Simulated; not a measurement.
Reactions of ClH8NSi3, SMILES `[SiH3][SiH2]N[SiH2]Cl`.

Gas-phase electronic energies from the program, PBE0-D4/def2-TZVP geometries. CCSD(T)/CBS adds triple-zeta CCSD(T) − MP2 to the extrapolated MP2 energy (def2 sets, frozen cores). This one scheme is used for every species. Functionals use def2-TZVPP. B3LYP here is the variant with VWN-RPA as its local correlation; programs differ in this. def2 core potentials past Kr. For As, In outer-core shells are correlated without core-valence functions, which leaves a few kJ/mol of doubt a bond. Scalar relativity is left out up to krypton. Each species was taken in one conformer, which may not be the lowest.

```
                                                                                      reaction  B3LYP-D4 (kcal/mol)  HF/CBS(def2) (kcal/mol)  CCSD/CBS(def2) (kcal/mol)  ωB97X-V (kcal/mol)  CCSD(T)/CBS(def2) (kcal/mol)
                 `[SiH3][SiH2]N[SiH2]Cl` + `S[SiH2]Cl` → `Cl[SiH2]S[SiH2]Cl` + `N[SiH2][SiH3]`                  2.0                      4.2                        2.3                 2.0                           1.8
                                 `[SiH3][SiH2]N[SiH2]Cl` + PH₃ → `P[SiH2]Cl` + `N[SiH2][SiH3]`                 13.5                     14.5                       13.3                12.9                          13.2
`[SiH3][SiH2]N[SiH2]Cl` + `[OH][Al]([SH])[Cl]` → `[SiH3][O][Al]([SH])[Cl]` + `[SiH3]N[SiH2]Cl`                -25.9                    -35.9                      -27.4               -25.4                         -26.1
                       `[SiH3][SiH2]N[SiH2]Cl` + `CC(N)O` → `CC(O)N[SiH3]` + `[SiH3]N[SiH2]Cl`                -10.8                    -16.3                      -11.7               -10.6                         -11.1
   `[SiH3][SiH2]N[SiH2]Cl` + `[SiH3]N[SiH2]Cl` → `[SiH3]N([SiH2]Cl)[SiH2]Cl` + `N[SiH2][SiH3]`                  3.8                      5.5                        3.3                 3.3                           2.9
                             `[SiH3][SiH2]N[SiH2]Cl` + `NBO` → `NBO[SiH2]Cl` + `N[SiH2][SiH3]`                 -7.2                    -11.7                       -7.7                -7.3                          -7.1
                       `[SiH3][SiH2]N[SiH2]Cl` + `[AsH3]` → `[SiH3][AsH2]` + `[SiH3]N[SiH2]Cl`                 -6.8                    -10.3                       -8.1                -6.8                          -7.7
                 `[SiH3][SiH2]N[SiH2]Cl` + `BN[SiH3]` → `BN([SiH3])[SiH2]Cl` + `N[SiH2][SiH3]`                  5.6                      4.8                        4.9                 5.3                           4.9
           `[SiH3][SiH2]N[SiH2]Cl` + `N=C([SiH3])S` → `N=C([SiH3])S[SiH3]` + `[SiH3]N[SiH2]Cl`                -11.6                    -14.0                      -12.2               -11.3                         -12.3
                `[SiH3][SiH2]N[SiH2]Cl` + `[OH][InH2]` → `[SiH3][O][InH2]` + `[SiH3]N[SiH2]Cl`                -25.2                    -35.3                      -27.2               -25.2                         -26.1
```

Largest T1 diagnostic: 0.017, for `[OH][InH2]`.

Wall-clock times of runs on species here (4 to 14 atoms): PBE0-D4/def2-TZVPP single point (22 runs), 0.35 to 8 s each on 2 to 4 threads, plus one NVIDIA H100 GPU for one of the runs; B3LYP-D4/def2-TZVPP single point (22 runs), 0.45 to 12 s each on 2 to 4 threads, plus one NVIDIA H100 GPU for one of the runs; wB97X-V/def2-TZVPP single point (22 runs), 0.8 to 15 s each on 2 to 4 threads, plus one NVIDIA H100 GPU for one of the runs; PBE0-D4/def2-TZVP relaxation (22 runs), 1.4 to 84 s each on 2 to 4 threads, plus one NVIDIA H100 GPU for 2 of the runs; CCSD(T)/def2-TZVPP single point (22 runs), 0.95 s to 8.8 min each on 2 to 4 threads, plus one NVIDIA H100 GPU for 3 of the runs; PBE0-D4/def2-TZVP vibrational analysis (17 runs), 4.7 s to 6.3 min each on 2 to 4 threads. They ran on various AMD EPYC and Arm Neoverse processors (where recorded). Some hosts and some GPUs were shared with other jobs. The program was a development build.
